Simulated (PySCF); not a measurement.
C$_{6}$H$_{16}$N$_{2}$, charge +1, doublet, at a GFN2-xTB geometry (a state made from the parent by changing its charge; the spin is typed, not shown lowest); SCAN/STO-3G run with PySCF.

Here is a job for PySCF.
```python
from pyscf import gto, scf, dft

mol = gto.M(
    atom='''
C     2.258999   -1.067161    1.113909
N     1.322709   -0.374449    0.278824
C     1.581234    0.984246   -0.070656
C     0.539180   -1.141724   -0.637765
C    -0.726008   -0.403151   -1.145153
N    -1.311649    0.465901   -0.173280
C    -1.468478   -0.051869    1.146697
C    -2.208330    1.486140   -0.630372
H     2.540300   -0.436867    1.956577
H     1.819375   -1.989004    1.491947
H     3.173480   -1.328031    0.566679
H     0.642289    1.550616   -0.023274
H     1.966344    1.079415   -1.092010
H     2.294591    1.424228    0.621165
H     0.258936   -2.077046   -0.145848
H     1.118869   -1.407329   -1.534268
H    -0.487148    0.189965   -2.032003
H    -1.432493   -1.186020   -1.458677
H    -0.477222   -0.185685    1.598520
H    -2.045295    0.637192    1.757888
H    -1.960475   -1.030884    1.148019
H    -3.203397    1.080642   -0.852187
H    -1.824235    1.948820   -1.538322
H    -2.320917    2.250943    0.137020
''',
    basis='sto-3g',
    charge=1,
    spin=1,
    verbose=4,
)

mf = dft.UKS(mol)
mf.xc = 'scan'
mf.kernel()
```

Output, abridged:

```
PySCF version 2.14.0

[INPUT] verbose = 4
[INPUT] num. atoms = 24
[INPUT] num. electrons = 65
[INPUT] charge = 1
[INPUT] spin (= nelec alpha-beta = 2S) = 1
[INPUT] symmetry False subgroup None
[INPUT] Mole.unit = angstrom
[INPUT] Symbol           X                Y                Z      unit          X                Y                Z       unit  Magmom
[INPUT]  1 C      2.258999000000  -1.067161000000   1.113909000000 AA    4.268889425666  -2.016642020817   2.104982937688 Bohr   0.0
[INPUT]  2 N      1.322709000000  -0.374449000000   0.278824000000 AA    2.499557752497  -0.707606057617   0.526900996956 Bohr   0.0
[INPUT]  3 C      1.581234000000   0.984246000000  -0.070656000000 AA    2.988099198851   1.859955379199  -0.133520489057 Bohr   0.0
[INPUT]  4 C      0.539180000000  -1.141724000000  -0.637765000000 AA    1.018902531843  -2.157545669843  -1.205201181833 Bohr   0.0
[INPUT]  5 C     -0.726008000000  -0.403151000000  -1.145153000000 AA   -1.371956284243  -0.761844976845  -2.164025540724 Bohr   0.0
[INPUT]  6 N     -1.311649000000   0.465901000000  -0.173280000000 AA   -2.478657381560   0.880425291161  -0.327451742865 Bohr   0.0
[INPUT]  7 C     -1.468478000000  -0.051869000000   1.146697000000 AA   -2.775021239949  -0.098018204355   2.166943277860 Bohr   0.0
[INPUT]  8 C     -2.208330000000   1.486140000000  -0.630372000000 AA   -4.173138892661   2.808397582761  -1.191230436594 Bohr   0.0
[INPUT]  9 H      2.540300000000  -0.436867000000   1.956577000000 AA    4.800471274233  -0.825558982860   3.697394671623 Bohr   0.0
[INPUT] 10 H      1.819375000000  -1.989004000000   1.491947000000 AA    3.438120467881  -3.758672820664   2.819371222366 Bohr   0.0
[INPUT] 11 H      3.173480000000  -1.328031000000   0.566679000000 AA    5.997008061785  -2.509614874932   1.070868110542 Bohr   0.0
[INPUT] 12 H      0.642289000000   1.550616000000  -0.023274000000 AA    1.213750302821   2.930239564369  -0.043981485823 Bohr   0.0
[INPUT] 13 H      1.966344000000   1.079415000000  -1.092010000000 AA    3.715851626682   2.039798724747  -2.063599825286 Bohr   0.0
[INPUT] 14 H      2.294591000000   1.424228000000   0.621165000000 AA    4.336148557892   2.691400858937   1.173831728165 Bohr   0.0
[INPUT] 15 H      0.258936000000  -2.077046000000  -0.145848000000 AA    0.489318123790  -3.925048088123  -0.275612775816 Bohr   0.0
[INPUT] 16 H      1.118869000000  -1.407329000000  -1.534268000000 AA    2.114355979266  -2.659466377158  -2.899346321684 Bohr   0.0
[INPUT] 17 H     -0.487148000000   0.189965000000  -2.032003000000 AA   -0.920576302130   0.358981823253  -3.839929154295 Bohr   0.0
[INPUT] 18 H     -1.432493000000  -1.186020000000  -1.458677000000 AA   -2.707019445357  -2.241252978257  -2.756500034202 Bohr   0.0
[INPUT] 19 H     -0.477222000000  -0.185685000000   1.598520000000 AA   -0.901818880617  -0.350893795440   3.020765004640 Bohr   0.0
[INPUT] 20 H     -2.045295000000   0.637192000000   1.757888000000 AA   -3.865047393942   1.204118368764   3.321926877659 Bohr   0.0
[INPUT] 21 H     -1.960475000000  -1.030884000000   1.148019000000 AA   -3.704760824057  -1.948088426196   2.169441495797 Bohr   0.0
[INPUT] 22 H     -3.203397000000   1.080642000000  -0.852187000000 AA   -6.053542998253   2.042117418702  -1.610400036915 Bohr   0.0
[INPUT] 23 H     -1.824235000000   1.948820000000  -1.538322000000 AA   -3.447304536846   3.682736066075  -2.907007271393 Bohr   0.0
[INPUT] 24 H     -2.320917000000   2.250943000000   0.137020000000 AA   -4.385897487847   4.253665792007   0.258930273588 Bohr   0.0

nuclear repulsion = 434.313945949557
number of shells = 40
number of NR pGTOs = 168
number of NR cGTOs = 56
basis = sto-3g
ecp = {}

******** <class 'pyscf.dft.uks.UKS'> ********
method = UKS
initial guess = minao
damping factor = 0
level_shift factor = 0
DIIS = <class 'pyscf.scf.diis.CDIIS'>
diis_start_cycle = 1
diis_space = 8
diis_damp = 0
SCF conv_tol = 1e-09
SCF conv_tol_grad = None
SCF max_cycles = 50
direct_scf = True
direct_scf_tol = 1e-13
number electrons alpha = 33  beta = 32
XC library pyscf.dft.libxc version 7.1.2
    S. Lehtola, C. Steigemann, M. J. T. Oliveira, and M. A. L. Marques,  SoftwareX 7, 1–5 (2018)
XC functionals = scan
    J. Sun, A. Ruzsinszky, and J. P. Perdew,  Phys. Rev. Lett. 115, 036402 (2015)
    J. Sun, A. Ruzsinszky, and J. P. Perdew,  Phys. Rev. Lett. 115, 036402 (2015)
radial grids:
    Treutler-Ahlrichs [JCP 102, 346 (1995); DOI:10.1063/1.469408] (M4) radial grids

becke partition: Becke, JCP 88, 2547 (1988); DOI:10.1063/1.454033
pruning grids: <function nwchem_prune>
grids dens level: 3
symmetrized grids: False
atomic radii adjust function: <function treutler_atomic_radii_adjust>
small_rho_cutoff = 0
Set gradient conv threshold to 3.16228e-05
tot grids = 269440
init E= -343.961341359672

cycle= 1 E= -343.150122892326  delta_E= 0.811  |g|= 0.0688  |ddm|= 4.16
cycle= 2 E= -343.153126194075  delta_E= -0.003  |g|= 0.0459  |ddm|= 0.197
cycle= 3 E= -343.154151978581  delta_E= -0.00103  |g|= 0.0224  |ddm|= 0.0958
cycle= 4 E= -343.14896889809  delta_E= 0.00518  |g|= 0.0808  |ddm|= 0.251
cycle= 5 E= -343.154545489342  delta_E= -0.00558  |g|= 0.00377  |ddm|= 0.21
cycle= 6 E= -343.154556976688  delta_E= -1.15e-05  |g|= 0.0019  |ddm|= 0.00805
cycle= 7 E= -343.154559615249  delta_E= -2.64e-06  |g|= 0.000793  |ddm|= 0.0036
cycle= 8 E= -343.154560203908  delta_E= -5.89e-07  |g|= 0.000112  |ddm|= 0.00198
cycle= 9 E= -343.154560214774  delta_E= -1.09e-08  |g|= 4.21e-05  |ddm|= 0.000243
cycle= 10 E= -343.154560216306  delta_E= -1.53e-09  |g|= 1.49e-05  |ddm|= 8.78e-05
cycle= 11 E= -343.15456021654  delta_E= -2.34e-10  |g|= 2.82e-06  |ddm|= 3.63e-05
Extra cycle  E= -343.154560216535  delta_E= 5.34e-12  |g|= 4.23e-06  |ddm|= 1.35e-05
converged SCF energy = -343.154560216535  <S^2> = 0.75283922  2S+1 = 2.0028372
```
